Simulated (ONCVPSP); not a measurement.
Cs (Z = 55): ONCV pseudisation with revPBE, scalar-relativistic reference atom.

The input file (ONCVPSP 4.0.1):

```
# ATOM AND REFERENCE CONFIGURATION
# atsym  z   nc   nv     iexc    psfile
  Cs 55.00   11    2  -102130      upf
#
#   n    l    f
    1    0    2.00
    2    0    2.00
    2    1    6.00
    3    0    2.00
    3    1    6.00
    3    2   10.00
    4    0    2.00
    4    1    6.00
    4    2   10.00
    5    0    2.00
    5    1    6.00
    6    0    0.50
    6    1    0.50
#
# PSEUDOPOTENTIAL AND OPTIMIZATION
# lmax
    2
#
#   l,   rc,      ep,       ncon, nbas, qcut
    0    4.00    0.00    3    6    1.60
    1    3.75    0.00    4    8    1.80
    2    3.45    0.08    4    8    2.70
#
# LOCAL POTENTIAL
# lloc, lpopt,  rc(5),   dvloc0
    4    3    2.40    6.00
#
# VANDERBILT-KLEINMAN-BYLANDER PROJECTORs
# l, nproj, debl
    0    1    3.50
    1    1    3.60
    2    1    3.70
#
# MODEL CORE CHARGE
# icmod, fcfact, rcfact
    0    0.00    0.00
#
# LOG DERIVATIVE ANALYSIS
# epsh1, epsh2, depsh
   -2.00    5.00    0.02
#
# OUTPUT GRID
# rlmax, drl
    6.00    0.01
#
# TEST CONFIGURATIONS
# ncnf
    4
# nvcnf
#   n    l    f
    2
    6    0    1.00
    6    1    0.00
#
    2
    6    0    0.50
    6    1    0.00
#
    2
    6    0    0.00
    6    1    1.00
#
    3
    6    0    0.00
    6    1    0.00
    5    2    1.00
#
```

Command:

```bash
oncvpsp.x < Cs.dat > Cs.out
```

Resulting log (shortened: citation, most of the input echo, consistency checks and plot data are left out):

```
[... start of the log left out ...]
    4    2   10.00    -2.7527541E+00
    5    0    2.00    -1.0060723E+00
    5    1    6.00    -5.2042200E-01
    6    0    0.50    -8.6146401E-02
    6    1    0.50    -3.8084652E-02

Reference configufation results
  iterations    31
  all-electron total energy (Ha)   -7.78716358D+03

Begin loop to  construct optimized pseudo wave functions
and semi-local pseudopoentials for all angular momenta

Calculating optimized projector #   1

 for l=   0

    Fraction of norm inside rc  0.202839
    Optimizing pswf for qcut=   1.59 a_B^-1,  ecut=   1.27 Ha
    Residual kinetic energy error=  1.98D-04 Ha

    Energy error per electron        Cutoff
         Ha          eV             Ha
         0.01000     0.27211        0.24
         0.00100     0.02721        0.89
         0.00010     0.00272        1.90
         0.00001     0.00027        4.38

Calculating optimized projector #   1

 for l=   1

    Fraction of norm inside rc  0.034504
    Optimizing pswf for qcut=   1.80 a_B^-1,  ecut=   1.63 Ha

optimize: ERROR ps0norm > uunorm, code will stop
```

The run stopped because the continuity conditions at rc already need more norm inside rc than the all-electron wave has, so norm conservation cannot be met.

The run took about 1.1 s on one core of a shared server CPU.
